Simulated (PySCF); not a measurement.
Cartesian coordinates (Å):
```xyz
5

C      0.3235    -0.1831     0.1249
N     -0.3692     0.3983    -0.7569
H      1.3172    -0.5454    -0.1399
H      0.0041    -0.3586     1.1574
H     -1.2756     0.6888    -0.3855
```
Charge 0, multiplicity 1.

What is the computed HOMO, HOMO–LUMO gap, LUMO, dipole moment and total energy (B3LYP-D3(BJ)/def2-TZVP in PySCF)?


```json
{
 "HOMO": "-7.55 eV",
 "HOMO–LUMO gap": "6.80 eV",
 "LUMO": "-0.76 eV",
 "dipole_moment": "2.01 D",
 "total_energy": "-94.6747 Ha"
}
```
